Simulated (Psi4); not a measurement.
Here is a job for Psi4.
```
memory 2 GB

molecule mol {
0 1
  O    -0.000000   -0.000000   -1.997373
  B    -0.000000   -0.000000   -0.809405
  B     0.000000    0.000000    0.809405
  O     0.000000    0.000000    1.997373
}

set basis 6-31g
set reference rks

energy('blyp')
print_variables()
```

Task: Predict the total energy from Psi4 1.11 with BLYP/6-31G.

Result: -200.1490 Eh

Task: What is the computed number of basis functions (BLYP/6-31G)?

Result: 36
